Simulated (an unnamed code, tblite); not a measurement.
Isomers of B₈C (singlet), found by a short tight-binding search and relaxed with PBE0-D4/def2-SVP in the unnamed code.

The xTB rows come from tblite. B3LYP takes the VWN-RPA correlation. Correlated methods freeze 9 core orbitals.

Run but left out: HF/def2-TZVPP (A: restricted singlet, unstable towards broken spin symmetry).

A: The restricted singlet is unstable towards broken spin symmetry in Hartree–Fock (as tested in another run); at LDA (SPW92)/def2-TZVP, PBE-D4/def2-TZVP, r2SCAN-D4/def2-TZVP, B3LYP-D4/def2-TZVP and others this wasn't settled. At CCSD(T)/def2-TZVPP T1 of the charge 0 singlet is large (up to 0.024), so the single-reference result is doubtful. At CCSD(T)/def2-TZVPP the restricted singlet (for correlated methods, its reference) is unstable: a solution with broken spin symmetry lies lower. B: The restricted singlet is unstable towards broken spin symmetry in Hartree–Fock (as tested in another run); at LDA (SPW92)/def2-TZVP, PBE-D4/def2-TZVP, r2SCAN-D4/def2-TZVP, B3LYP-D4/def2-TZVP and others this wasn't settled. At CCSD(T)/def2-TZVPP the restricted singlet (for correlated methods, its reference) is unstable: a solution with broken spin symmetry lies lower.

Other spin states weren't relaxed.

A:

```xyz
9

C    -0.509    0.299   -1.531
B     0.528   -1.072    1.783
B    -0.527    0.011    1.248
B    -0.290    1.707   -1.265
B     0.886    0.856   -0.552
B     1.179   -0.142    0.650
B     0.013   -1.701    0.473
B    -0.394   -0.974   -0.876
B    -0.887    1.014    0.069
```

B:

Cartesian coordinates in Å:
```
C -0.365 0.073 -1.675
B -1.988 -0.553 0.374
B -0.001 -0.001 0.013
B -1.069 -0.432 1.581
B 0.399 -0.075 1.832
B -1.580 -0.300 -1.087
B 0.991 0.415 -1.616
B 1.977 0.551 -0.444
B 1.636 0.322 1.022
```

Question: Estimate which lies lowest at each level, and how far above it the others are (kJ/mol).

Answer: 
| level | A | B |
| --- | --- | --- |
| GFN1-xTB | 292.6 | 0.0 |
| GFN2-xTB | 177.2 | 0.0 |
| LDA (SPW92)/def2-TZVP | 118.6 | 0.0 |
| PBE-D4/def2-TZVP | 142.4 | 0.0 |
| r2SCAN-D4/def2-TZVP | 159.9 | 0.0 |
| B3LYP-D4/def2-TZVP | 192.4 | 0.0 |
| PBE0-D4/def2-TZVP | 148.1 | 0.0 |
| MP2/def2-TZVPP | 154.7 | 0.0 |
| CCSD/def2-TZVPP | 164.9 | 0.0 |
| CCSD(T)/def2-TZVPP | 154.6 | 0.0 |
Point groups (tolerance 0.1 Å): A Cs, B not assigned. Lower isomers may exist.

Time and hardware: 16 timed runs behind this (inputs of 9 atoms) needed 1 to 2 threads of AMD EPYC 7R13, plus one NVIDIA H100 GPU for 12 of the runs. For example: PBE0-D4/def2-TZVP single point in the unnamed code (2 runs), 4.7 to 6 s each on one NVIDIA H100 GPU, with 2 threads; B3LYP-D4/def2-TZVP single point in the unnamed code (2 runs), 5.5 to 7 s each on one NVIDIA H100 GPU, with 2 threads; CCSD(T)/def2-TZVPP single point in the unnamed code (2 runs), 10 to 15 s each on one NVIDIA H100 GPU, with 2 threads. Each time covers all that its run computed. The hosts and some GPUs were shared, so the times are rough. The unnamed code was a development build.
